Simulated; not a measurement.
Species: Fr67+. Configuration: [Ar] 3d2. Method: scalar-relativistic Kohn-Sham, SCAN, spin-polarised, spherical densities, finite nucleus; open shells are filled with parallel spins first (spin-orbit coupling, left out, can overturn this in heavy ions); meta-GGA in the generalised Kohn-Sham scheme; Fermi nuclear charge, rms radius 5.6951 fm; computed with a radial shooting solver on a logarithmic mesh with Libxc functionals.

Normalised radial functions P(r) = r R(r), r in bohr:

r           2p up  2p down  3s down
0.0008225  0.0236   0.0236   0.4456
0.001037   0.0343   0.0344   0.5216
0.001308   0.0500   0.0500   0.6066
0.00165    0.0727   0.0728   0.6996
0.002081   0.1057   0.1058   0.7983
0.002645   0.1552   0.1554   0.9020
0.003336   0.2245   0.2247   0.9964
0.004207   0.3231   0.3234   1.0738
0.005305   0.4620   0.4624   1.1186
0.00669    0.6547   0.6553   1.1098
0.008505   0.9266   0.9275   1.0167
0.01073    1.2746   1.2758   0.8173
0.01353    1.7150   1.7166   0.4876
0.01706    2.2434   2.2455   0.0220
0.02151    2.8290   2.8315  -0.5499
0.02713    3.4052   3.4080  -1.1437
0.03449    3.8767   3.8795  -1.6196
0.04349    4.0720   4.0742  -1.7350
0.05485    3.8916   3.8926  -1.3203
0.06917    3.3033   3.3025  -0.3219
0.08724    2.4174   2.4146   1.0541
0.11       1.4694   1.4661   2.3208
0.1399     0.6875   0.6858   2.9273
0.1764     0.2451   0.2444   2.5908
0.2224     0.0604   0.0602   1.6628
0.2805     0.0093   0.0093   0.7473
0.3538     0.0008   0.0008   0.2202
0.4461     0.0000   0.0000   0.0388
0.5672     0.0000   0.0000   0.0033
0.7153     0.0000   0.0000   0.0001
0.902      0.0000   0.0000   0.0000

2p up: eigenvalue -20896 eV, 0 radial nodes, <r> = 0.0567 bohr, 90 % of the charge inside 0.0925 bohr. 2p down: eigenvalue -20880 eV, 0 radial nodes, <r> = 0.0567 bohr, 90 % of the charge inside 0.0924 bohr. 3s down: eigenvalue -9152.2 eV, 2 radial nodes at r = 0.0172, 0.0733 bohr, <r> = 0.152 bohr, 90 % of the charge inside 0.222 bohr.

Empty levels of this run are not shown, since the potential may be unsettled where no density lies.

The run behind this took 0.14 s on one thread (processor not recorded).
